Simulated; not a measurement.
`C=C[CH2][In]([F])[Cl]` + `O[SiH3]` → `[F][In]([Cl])[O][SiH3]` + `C=CC` at 700 K and 1 bar (ligand exchange at the In–C bond).

Program: an electronic-structure code. Geometries: PBE0-D4/def2-TZVP. ΔE: electronic, gas phase. CCSD(T)/CBS adds triple-zeta CCSD(T) − MP2 to the extrapolated MP2 energy (def2 sets, frozen cores). Elements past krypton have def2 core potentials. For In outer-core shells are correlated without core-valence functions, which leaves a few kJ/mol of doubt a bond. Each species was taken in one conformer, which may not be the lowest.

```
                 species  CCSD(T)/CBS energy (Eh)  H − E (kJ/mol)  S (J/(mol·K))
 `C=C[CH2][In]([F])[Cl]`               -866.61551           277.8          538.3
               `O[SiH3]`               -366.69042           144.6          321.7
`[F][In]([Cl])[O][SiH3]`              -1115.57293           162.1          523.4
                  `C=CC`               -117.74610           260.0          340.6
```

H − E and S are ideal-gas, rigid-rotor, harmonic terms from PBE0-D4/def2-TZVP, for one conformer and one mirror image of each species. 1 Eh = 2625.50 kJ/mol, R = 8.31446 J/(mol·K).

By hand: ΔE, ΔH, ΔS and ΔG.

ΔE = (-1115.57293) + (-117.74610) − (-866.61551) − (-366.69042) = -0.01310 Eh = -34.4 kJ/mol. Δ(H − E) = 162.1 + 260.0 − 277.8 − 144.6 = -0.3, so ΔH = -34.7 kJ/mol. ΔS = 523.4 + 340.6 − 538.3 − 321.7 = 4.0 J/(mol·K). ΔG = -34.7 − 700 × (4.0)/1000 = -37.5 kJ/mol.

By hand: the equilibrium constant, and the temperature at which ΔG would vanish if ΔH and ΔS stayed fixed.

log₁₀ K = −ΔG/(RT ln 10) = 2.8. ΔH and −TΔS have one sign here, so there is no such temperature. One of them is within its doubt of zero, so this could turn.

The number of gas molecules stays the same, so ΔS is small and ΔH decides. A doubt of 5 kJ/mol in ΔE shifts log₁₀ K by 0.4 here. Other conformers and mirror images would add mixing entropy, several J/(mol·K) or more a flexible species. Modes under 60 cm⁻¹, often nearly free rotors, make the harmonic entropy too high. These are equilibria of isolated gas molecules and say nothing of rates. Largest T1 diagnostic: 0.015 (customary marks: 0.02 for closed shells, 0.045 for open ones).

Wall-clock times of runs on species here (6 to 11 atoms): PBE0-D4/def2-TZVP relaxation (4 runs), 6 to 96 s each on 2 to 4 threads, plus one NVIDIA H100 GPU for one of the runs; PBE0-D4/def2-TZVP vibrational analysis (4 runs), 22 s to 2.3 min each on 2 to 4 threads, plus one NVIDIA H100 GPU for one of the runs. The processor was AMD EPYC 7R13 (where recorded). Some hosts and some GPUs were shared, so the times are rough. The program was a development build.
